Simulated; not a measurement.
Results of a calculation; reference values are marked as such.
Neutral californium inside a hard spherical wall (all orbitals vanish at R), configuration held at [Rn] 5f10 7s2 and not refilled when levels cross. Code: a radial shooting solver on a logarithmic mesh with Libxc functionals. Model: scalar-relativistic Kohn-Sham, PBEsol, spin-polarised, spherical densities, finite nucleus; open shells are filled with parallel spins first (spin-orbit coupling, left out, can overturn this in heavy ions); Fermi nuclear charge, rms radius 5.84 fm (estimated from 0.836 A^(1/3) + 0.57 fm). Eigenvalues in eV for spin up, with the zero of energy where the potential of the charges vanishes at infinity; a dash marks a level that is unbound or too diffuse for the functional's potential to be trusted. A positive occupied level is held by the wall or, in an anion where self-interaction has pushed it up, behind a barrier. The pressure on the wall is -dE/dV.

[
 {"R (bohr)": "free", "E (hartree)": "-32905.3407", "kinetic (hartree)": "39770.073", "e(6s)": "-57.076", "e(6p)": "-24.869", "e(5f)": "-5.064", "e(7s)": "-4.081", "e(6d, empty)": "-0.939", "e(7p, empty)": "-0.862", "pressure (GPa)": "0"},
 {"R (bohr)": "20", "E (hartree)": "-32905.3407", "kinetic (hartree)": "39770.073", "e(6s)": "-57.076", "e(6p)": "-24.869", "e(5f)": "-5.064", "e(7s)": "-4.081", "e(6d, empty)": "-0.939", "e(7p, empty)": "-0.860", "pressure (GPa)": "< 0.0001"},
 {"R (bohr)": "7", "E (hartree)": "-32905.3062", "kinetic (hartree)": "39770.307", "e(6s)": "-56.054", "e(6p)": "-23.868", "e(5f)": "-4.058", "e(7s)": "-3.052", "e(6d, empty)": "0.196", "e(7p, empty)": "1.652", "pressure (GPa)": "1.61"},
 {"R (bohr)": "5", "E (hartree)": "-32905.0810", "kinetic (hartree)": "39771.383", "e(6s)": "-53.433", "e(6p)": "-21.407", "e(5f)": "-1.433", "e(7s)": "1.109", "e(6d, empty)": "3.429", "e(7p, empty)": "9.290", "pressure (GPa)": "26.3"},
 {"R (bohr)": "4", "E (hartree)": "-32904.5016", "kinetic (hartree)": "39773.974", "e(6s)": "-49.645", "e(6p)": "-17.922", "e(5f)": "2.542", "e(7s)": "9.389", "e(6d, empty)": "8.656", "e(7p, empty)": "22.682", "pressure (GPa)": "158"},
 {"R (bohr)": "3", "E (hartree)": "-32901.6857", "kinetic (hartree)": "39786.143", "e(6s)": "-38.608", "e(6p)": "-6.697", "e(5f)": "14.940", "e(7s)": "39.915", "e(6d, empty)": "25.655", "e(7p, empty)": "65.564", "pressure (GPa)": "1600"},
 {"R (bohr)": "2.5", "E (hartree)": "-32896.2980", "kinetic (hartree)": "39807.644", "e(6s)": "-24.339", "e(6p)": "10.022", "e(5f)": "31.136", "e(7s)": "85.926", "e(6d, empty)": "50.169", "e(7p, empty)": "123.90", "pressure (GPa)": "6590"},
 {"R (bohr)": "2", "E (hartree)": "-32879.2936", "kinetic (hartree)": "39869.940", "e(6s)": "10.528", "e(6p)": "54.495", "e(5f)": "66.487", "e(7s)": "200.73", "e(6d, empty)": "112.39", "e(7p, empty)": "260.44", "pressure (GPa)": "35100"}
]

Time and hardware: 8 timed runs behind this needed 0.38 to 0.51 s of wall time each (median 0.43 s), on one thread (processor not recorded).
